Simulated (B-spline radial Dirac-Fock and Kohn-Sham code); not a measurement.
# Photoemission from Bk⁵⁺ at 4000 eV, detector at θ = 54.7°, φ = 180°

System: the Bk⁵⁺ ion in the configuration [Rn] 5f6. Model: Dirac-Hartree-Slater photoionisation with a Latter tail; cross sections with all multipoles, angular parameters from the dipole term and its interference with E2. Program: an atomic code on a B-spline grid. Thresholds are orbital energies of the model. For linearly polarised light dσ/dΩ = σ/(4π) [1 + β P₂(cos θ) + (δ + γ cos²θ) sin θ cos φ], with θ from the polarisation vector and φ the angle between the beam and the projection of the electron momentum on the plane normal to the polarisation. The dipole factor is 1 + βP₂ and the non-dipole term is the rest of the bracket. Open shells are filled statistically over j.

```csv
subshell,threshold (eV),σ (kb),β,γ,δ,dipole factor,non-dipole term,dσ/dΩ (kb/sr)
4s,1794.5,7.76,1.63,0.83,-0.002,1.001,-0.224,0.480
4p1/2,1619.9,9.53,1.56,0.44,-0.009,1.001,-0.112,0.674
4p3/2,1301.7,26.5,1.51,0.09,-0.002,1.001,-0.024,2.06
4d3/2,1021.3,31.5,1.30,-0.03,0.032,1.001,-0.017,2.46
4d5/2,963.5,43.2,1.36,0.02,0.028,1.001,-0.029,3.34
4f5/2,592.8,19.7,1.08,0.59,0.149,1.001,-0.282,1.13
4f7/2,576.9,24.3,1.05,0.62,0.150,1.001,-0.292,1.37
5s,465.4,2.42,1.68,0.54,-0.004,1.001,-0.144,0.165
5p1/2,393.7,2.78,1.68,0.19,-0.016,1.001,-0.040,0.213
5p3/2,312.4,6.96,1.62,0.01,-0.002,1.001,+0.001,0.555
5d3/2,205.6,6.52,1.40,0.04,0.035,1.001,-0.040,0.499
5d5/2,193.2,8.83,1.42,0.11,0.029,1.001,-0.055,0.665
5f5/2,74.72,1.06,1.10,0.64,0.141,1.001,-0.288,0.0604
5f7/2,72.73,1.30,1.07,0.67,0.142,1.001,-0.298,0.0726
6s,120.8,0.565,1.69,0.48,-0.005,1.001,-0.128,0.0393
6p1/2,97.65,0.578,1.71,0.15,-0.016,1.002,-0.029,0.0447
6p3/2,81.63,1.35,1.64,-0.01,-0.002,1.001,+0.004,0.108
```

Values without a named source are computed, but for edge energies of neutral atoms, which are taken from tables.
